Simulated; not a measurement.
The numbers below are computed, except where a source is named.
Os3+, 73 electrons, occupied as [Kr] 4d10 4f14 5s2 5p5.75 5d5.25 (fractional occupations, a model configuration).

Level of theory: scalar-relativistic Kohn-Sham, LDA (Slater exchange, Perdew-Wang correlation), spin-unpolarised, spherical densities, point nucleus (a radial shooting solver on a logarithmic mesh with Libxc functionals).

Energy parts (eV):
part                       energy
total                  -469165.74
kinetic                 520006.90
electron-nucleus      -1160817.61
Hartree                 180553.18
exchange-correlation     -8908.21

Orbitals (lengths in bohr, moments of r in powers of bohr; r(90%) holds 90 % of the orbital's charge):
| orbital | occ. | eigenvalue (eV) | <r> | r(90%) |
|---|---|---|---|---|
| 1s | 2 | -73852.02 | 0.01774 | 0.0324 |
| 2s | 2 | -12889.59 | 0.07493 | 0.116 |
| 2p | 6 | -11231.35 | 0.06729 | 0.110 |
| 3s | 2 | -3023.554 | 0.1940 | 0.285 |
| 3p | 6 | -2536.769 | 0.1947 | 0.291 |
| 3d | 10 | -1992.242 | 0.1763 | 0.273 |
| 4s | 2 | -662.4901 | 0.4320 | 0.620 |
| 4p | 6 | -502.7767 | 0.4597 | 0.668 |
| 4d | 10 | -304.5220 | 0.4892 | 0.732 |
| 5s | 2 | -123.1858 | 1.001 | 1.43 |
| 4f | 14 | -84.0373 | 0.5555 | 0.907 |
| 5p | 5.75 | -82.0684 | 1.157 | 1.68 |
| 5d | 5.25 | -35.6063 | 1.602 | 2.43 |

The highest occupied level is 5d at -35.606 eV. The density falls to 0.001 e/bohr^3 at r = 3.40 bohr. Summed over all electrons, <r^2> = 37.24 bohr^2, which gives a Langevin (diamagnetic) susceptibility term of -29.5 x 10^-6 cm^3/mol.

Time and hardware: the calculation behind this took 0.16 s (wall time) on one thread (processor not recorded).
